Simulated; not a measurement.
Reactions of CH3F3GeO (`C[O][Ge]([F])([F])[F]`).

Computed with an electronic-structure code on PBE0-D4/def2-TZVP structures; ΔE is electronic, products minus reactants. CCSD(T)/CBS is the MP2 limit (def2-TZVPP, def2-QZVPP) plus CCSD(T) − MP2 in def2-TZVPP, frozen cores. This one scheme is used for every species. For Br, Ga, Ge, Se outer-core shells are correlated without core-valence functions, which leaves a few kJ/mol of doubt a bond. Scalar relativity is left out up to krypton. One conformer a species, not always the lowest.

(1) Order these by ΔE at CCSD(T)/CBS, lowest first. (Estimate.)
A. `C[O][Ge]([F])([F])[F]` + `F[SiH](Cl)O[SiH3]` → `C[O][GeH]([F])[F]` + `F[Si](F)(Cl)O[SiH3]`
B. `C[O][Ge]([F])([F])[F]` + `O[SiH2][SeH]` → `C[Se][SiH2]O` + `[OH][Ge]([F])([F])[F]`
C. `C[O][Ge]([F])([F])[F]` + `C#CB(F)F` → `C#[C][Ge]([F])([F])[F]` + `COB(F)F`
D. `C[O][Ge]([F])([F])[F]` + `O=C(O)c1ccc(Br)cc1` → `[F][Ge]([F])([F])[Br]` + `COc1ccc(C(=O)O)cc1`
E. `C[O][Ge]([F])([F])[F]` + `CNC` → `C[N](C)[Ge]([F])([F])[F]` + CH₃OH
F. `C[O][Ge]([F])([F])[F]` + `COB[SiH3]` → `C[O][Ge]([F])([F])[O]C` + `FB[SiH3]`
G. `C[O][Ge]([F])([F])[F]` + `C#[C][GaH][Cl]` → `C#[C][Ge]([F])([F])[O]C` + `[F][GaH][Cl]`

Largest T1 diagnostic: 0.014, for `COB[SiH3]`.

Answers

(1) A (-1.02 eV), C (-0.72 eV), B (-0.48 eV), D (-0.36 eV), G (-0.12 eV), E (+0.07 eV), F (+0.33 eV).

Wall times of runs on species here: PBE0-D4/def2-TZVP vibrational analysis (18 runs), 29 s to 3.4 min each. They ran on 2 to 4 threads of various AMD EPYC, Arm Neoverse and Intel Xeon processors (where recorded), plus one NVIDIA H100 GPU for 3 of the runs. Some shared hosts and GPUs; development build.
